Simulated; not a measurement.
All-electron atom: Pt I in [Xe] 4f14 5d9 5f1 (not the ground configuration). All-electron calculation, scalar-relativistic Kohn-Sham, PBE, spin-unpolarised, spherical densities, finite nucleus; Fermi nuclear charge, rms radius 5.427 fm. Program: a radial shooting solver on a logarithmic mesh with Libxc functionals.

X-ray form factor f0, the Fourier transform of the density (f0(0) = 78):

sin(theta)/lambda (1/angstrom)  f0 (electrons)
0.05                                    76.067
0.1                                     73.698
0.15                                    70.262
0.2                                     66.365
0.25                                    62.408
0.3                                     58.616
0.4                                     51.868
0.5                                     46.250
0.6                                     41.535
0.8                                     33.908
1                                       27.902
1.25                                    22.303
1.5                                     18.582
2                                       14.527

The calculation behind this took 0.28 s on one thread of Intel Xeon Platinum 8259CL. The host was shared with other jobs.
